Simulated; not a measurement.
Reactions of Cl₂HIn, SMILES `[Cl][InH][Cl]`.

Calculated with an electronic-structure code (gas phase, PBE0-D4/def2-TZVP geometries, no zero-point term in ΔE). CBS: MP2 limit from def2 TZ/QZ plus the TZ coupled-cluster correction, frozen cores. This one scheme is used for every species. DFT in def2-TZVPP. def2 core potentials past Kr. For Ga, I, In, Se, Ti outer-core shells are correlated without core-valence functions, which leaves a few kJ/mol of doubt a bond. Scalar relativity is left out up to krypton. Each species was taken in one conformer, which may not be the lowest.

```csv
reaction,MP2/CBS(def2) (kJ/mol),ωB97M-V (kJ/mol),HF/CBS(def2) (kJ/mol)
`[Cl][InH][Cl]` + `O[Si](F)(O[SiH3])O[SiH3]` → `[OH][InH][Cl]` + `F[Si](Cl)(O[SiH3])O[SiH3]`,90,97,126
`[Cl][InH][Cl]` + `[F][Ti]([F])([Cl])[I]` → `[Cl][InH][I]` + `[F][Ti]([F])([Cl])[Cl]`,-34,-40,-47
`[Cl][InH][Cl]` + `C[Se][SiH2][Se]C` → `C[Se][InH][Cl]` + `C[Se][SiH2]Cl`,-33,-30,-26
`[Cl][InH][Cl]` + `CN([SiH3])[SiH3]` → `[SiH3][In]([Cl])[Cl]` + `CN[SiH3]`,10,12,17
`[Cl][InH][Cl]` + `N=C=O` → `O=C=[N][InH][Cl]` + HCl,46,54,53
`[Cl][InH][Cl]` + `[CH3][InH][C]#N` → `[Cl][InH2]` + `[CH3][In]([Cl])[C]#N`,-5,-4,-3
`[Cl][InH][Cl]` + `OBF` → `[F][InH][Cl]` + `OBCl`,110,112,131
`[Cl][InH][Cl]` + HI → `[Cl][InH][I]` + HCl,-39,-26,-26
`[Cl][InH][Cl]` + `CC(C)[NH][Ga]([Cl])[Cl]` → `CC(C)[NH][InH][Cl]` + `[Cl][Ga]([Cl])[Cl]`,37,39,52
`[Cl][InH][Cl]` + `CC[N](C)[Al]([Cl])[Cl]` → `CC[N](C)[InH][Cl]` + `[Cl][Al]([Cl])[Cl]`,30,45,59
```

(1) Give the CCSD(T)/CBS values in the same order. (An estimate is asked.)

Largest T1 diagnostic: 0.024, for `[F][Ti]([F])([Cl])[Cl]`.

Results:

(1) The calculation gave: 94, -38, -31, 9, 47, -5, 110, -33, 38, 33 kJ/mol.

Wall times of runs on species here (2 to 15 atoms): PBE0-D4/def2-TZVPP single point (29 runs), 0.2 to 13 s each on 2 to 4 threads, plus one NVIDIA H100 GPU for 7 of the runs; PBE0-D4/def2-TZVP vibrational analysis (23 runs), 1.5 s to 4.8 min each on 2 to 4 threads, plus one NVIDIA H100 GPU for 2 of the runs. They ran on various AMD EPYC, Arm Neoverse and Intel Xeon processors (where recorded). Some hosts and some GPUs were shared, so the times are rough. The program was a development build.
